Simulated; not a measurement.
Values are calculated unless marked as measured or tabulated.
Species: Rb4+. Configuration: [Ar] 3d10 4s2 4p3.

Level of theory: Dirac Kohn-Sham, LDA (Slater exchange, Perdew-Wang correlation), spin-unpolarised, spherical densities, finite nucleus; open shells are shared between the two j in proportion to 2j + 1; Fermi nuclear charge, rms radius 4.2036 fm (a radial shooting solver on a logarithmic mesh with Libxc functionals).

Energy parts (hartree):
total: -2973.23733
kinetic: 3057.07632
electron-nucleus: -7120.27837
Hartree: 1185.55423
exchange-correlation: -95.58951

Orbitals (lengths in bohr, moments of r in powers of bohr; r(90%) holds 90 % of the orbital's charge):
| orbital | occ. | eigenvalue (hartree) | <1/r> | <r^4> | r(90%) |
|---|---|---|---|---|---|
| 1s1/2 | 2 | -553.3763 | 37.83 | 0.00001239 | 0.0722 |
| 2s1/2 | 2 | -75.61649 | 8.491 | 0.002409 | 0.275 |
| 2p1/2 | 2 | -68.82917 | 8.469 | 0.001636 | 0.249 |
| 2p3/2 | 4 | -66.59885 | 8.157 | 0.001785 | 0.255 |
| 3s1/2 | 2 | -12.83744 | 2.822 | 0.1418 | 0.759 |
| 3p1/2 | 2 | -10.40289 | 2.714 | 0.1565 | 0.779 |
| 3p3/2 | 4 | -10.06609 | 2.639 | 0.1693 | 0.794 |
| 3d3/2 | 4 | -5.78595 | 2.410 | 0.2260 | 0.848 |
| 3d5/2 | 6 | -5.72849 | 2.391 | 0.2321 | 0.854 |
| 4s1/2 | 2 | -2.89296 | 0.9926 | 6.471 | 1.97 |
| 4p1/2 | 1 | -2.26331 | 0.8894 | 9.891 | 2.20 |
| 4p3/2 | 2 | -2.21906 | 0.8722 | 10.52 | 2.23 |

The highest occupied level is 4p3/2 at -60.384 eV. Summed over all electrons, <r^2> = 18.06 bohr^2, which gives a Langevin (diamagnetic) susceptibility term of -14.3 x 10^-6 cm^3/mol. The density falls to 0.001 e/bohr^3 at r = 3.03 bohr. For comparison, the ionisation energy in NIST's Atomic Spectra Database is 68.4 eV (theoretical). In exact Kohn-Sham theory the highest level is minus the ionisation energy, but local and semilocal functionals leave it too shallow, through self-interaction and a potential that decays too fast; potentials with the right tail come closer.

Beside tabulated values, note that spin-unpolarised runs miss the spin-polarisation part of the exchange energy of open shells.

Cost: the run behind this took 0.1 s of wall time on one thread of Intel Xeon Platinum 8488C. The host was shared with other jobs.
